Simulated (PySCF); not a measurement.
Ga(SeMe2)H3, C2H9GaSe.
Structure used (PBE0-D3(BJ)/def2-SVP), in Å, numbered top down from 1:
```
atom  x, y, z in Å
Ga1    0.578    0.802   -1.875
Se2    0.478    0.672    0.730
C3     0.944   -1.201    0.915
C4    -1.443    0.486    0.899
H5     0.412   -1.784    0.151
H6     0.696   -1.547    1.926
H7     2.026   -1.277    0.749
H8    -1.810   -0.219    0.141
H9    -1.696    0.147    1.912
H10   -1.877    1.478    0.719
H11    2.143    0.706   -2.064
H12   -0.140    2.197   -2.063
H13   -0.280   -0.511   -2.117
```

The closed-shell ground state was solved at several levels (PySCF, density fitting, gas phase). The calculation is non-relativistic and has no spin–orbit coupling, an omission that weighs most on gallium and selenium.

| level | basis functions | HOMO (eV) | LUMO (eV) | gap (eV) | dipole (D) |
| --- | --- | --- | --- | --- | --- |
| PBE/pcJ-1 (pcSseg-1 on Ga, pcSseg-1 on Se) | 226 | -6.45 | -1.15 | 5.30 | 4.47 |
| PBE/pcSseg-1 (pcSseg-2 on Ga) | 183 | -6.39 | -1.15 | 5.24 | 4.37 |
| PBE0/pcSseg-1 (pcSseg-2 on Ga) | 183 | -7.56 | -0.22 | 7.34 | 4.38 |
| PBE0/def2-SVPD | 191 | -7.52 | -0.40 | 7.12 | 4.41 |

(1) Estimate the row for B3LYP/pcSseg-1 (pcSseg-2 on Ga), a basis of 183 functions; the other rows only guide the guess.

(2) Over all these levels, which gives the widest orbital gap and which the narrowest?

(3) In the pcSseg-1 (pcSseg-2 on Ga) basis, how does the gap go with the fixed share of exact exchange?

(4) How far do the dipole and the HOMO energy spread over the levels?

## Answers

(1) HOMO -7.33 eV, LUMO -0.45 eV, gap 6.88 eV, dipole 4.38 D.

(2) PBE0/pcSseg-1 (pcSseg-2 on Ga) (global hybrid, 25 % exact exchange) has the widest, 7.34 eV, and PBE/pcSseg-1 (pcSseg-2 on Ga) (GGA) the narrowest, 5.24 eV. The two share the basis. From the narrowest to the widest the HOMO moves by -1.17 eV and the LUMO by +0.93 eV.

(3) PBE (0 %) 5.24 eV; B3LYP (20 %) 6.88 eV; PBE0 (25 %) 7.34 eV. Each rise in the share widens the gap here.

(4) The dipole runs from 4.37 to 4.47 D (mean 4.40 D) and the HOMO from -7.56 to -6.39 eV.

Timing: 5 timed runs behind this (inputs of 13 atoms) needed 59 s to 1.8 min of wall time each (median 87 s), on one thread of Intel Xeon at 2.5 GHz. Of these: B3LYP/pcSseg-1 Ga:pcSseg-2 NMR shielding, 59 s; PBE0/pcSseg-1 Ga:pcSseg-2 NMR shielding, 87 s; PBE/pcSseg-1 Ga:pcSseg-2 NMR shielding, 89 s; TDDFT PBE0/def2-SVPD, 1.8 min. Each time covers all that its run computed. The hosts were shared, so the times are rough.
